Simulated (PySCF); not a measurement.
Choosing a molecule for a target property.

Each SMILES stands for a single optimised conformer of the isolated species, non-relativistic unless stated. Electronic properties by PySCF.

The conformers computed, where there is a choice (atom-mapped SMILES and torsion angles):
- `[O:1]=[C:2]([OH:3])[c:4]1[cH:5][cH:6][o:7][n:8]1`: O1–C2–C4–C5 0°, H–O3–C2–O1 0°
- `[CH3:1][CH2:2][Si@@:3]([Cl:4])([O:5][CH3:6])[SiH2:7][CH3:8]`: C1–C2–Si3–Cl4 71°, C2–Si3–O5–C6 71°, C2–Si3–Si7–C8 92°
- `[CH2:1]=[CH:2][P+:3]([CH3:4])([CH3:5])[N:6]([CH3:7])[CH2:8][CH3:9]`: C1–C2–P3–C4 -45°, C2–P3–N6–C7 178°, P3–N6–C8–C9 67°
- `[CH3:1][CH2:2][O:3][Si@:4]([CH3:5])([SiH3:6])[CH2:7][Cl:8]`: C1–C2–O3–Si4 168°, C2–O3–Si4–C5 -56°, O3–Si4–C7–Cl8 -66°
- `[CH3:1][CH2:2][O:3][Si@H:4]([CH2:5][Cl:6])[SiH2:7][CH3:8]`: C1–C2–O3–Si4 162°, C2–O3–Si4–C5 -56°, O3–Si4–C5–Cl6 69°, O3–Si4–Si7–C8 -53°

Question: Wanted: smallest rotational constant above 1.1 GHz (GFN2-xTB) and HOMO–LUMO gap below 7.2 eV (PBE0/pcSseg-1), at GFN2-xTB geometries. Which candidate meets both?
A. `C=C[P+](C)(C)N(C)CC`
B. `CC(=O)F`
C. `O=C(O)C1=NOC=C1`
D. `CCO[Si@](C)([SiH3])CCl`
E. `CCO[Si@H](CCl)[SiH2]C`
F. `CC[Si@@](Cl)(OC)[SiH2]C`

Answer: C. Computed values:
| species | smallest rotational constant | HOMO–LUMO gap |
| --- | --- | --- |
| CCO[Si@H](CCl)[SiH2]C | 0.487 GHz | 7.24 eV |
| CCO[Si@](C)([SiH3])CCl | 0.593 GHz | 7.36 eV |
| CC[Si@@](Cl)(OC)[SiH2]C | 0.797 GHz | 7.06 eV |
| C=C[P+](C)(C)N(C)CC | 0.979 GHz | 5.89 eV |
| O=C(O)C1=NOC=C1 | 1.243 GHz | 6.67 eV |
| CC(=O)F | 5.353 GHz | 8.66 eV |

Question: Wanted: dipole moment below 2 D (PBE0/pcSseg-1) and HOMO energy above -8 eV (PBE0/pcSseg-1), at GFN2-xTB geometries. Which candidate meets both?
A. `CC[Si@@](Cl)(OC)[SiH2]C`
B. `CCO[Si@](C)([SiH3])CCl`
C. `CC(=O)F`
D. `o1nc(cc1)C(=O)O`

Answer: B. Computed values:
```csv
species,dipole moment,HOMO energy
CCO[Si@](C)([SiH3])CCl,0.50 D,-7.58 eV
o1nc(cc1)C(=O)O,1.49 D,-8.30 eV
CC[Si@@](Cl)(OC)[SiH2]C,2.46 D,-7.45 eV
CC(=O)F,3.04 D,-9.04 eV
```

Run times: 6 timed runs behind this (PBE0/pcSseg-1 NMR shielding; inputs of 7 to 26 atoms) took 4.4 to 97 s of wall time each (median 66 s), on one thread of various AMD EPYC and Arm Neoverse processors (where recorded). Some hosts were shared with other jobs.
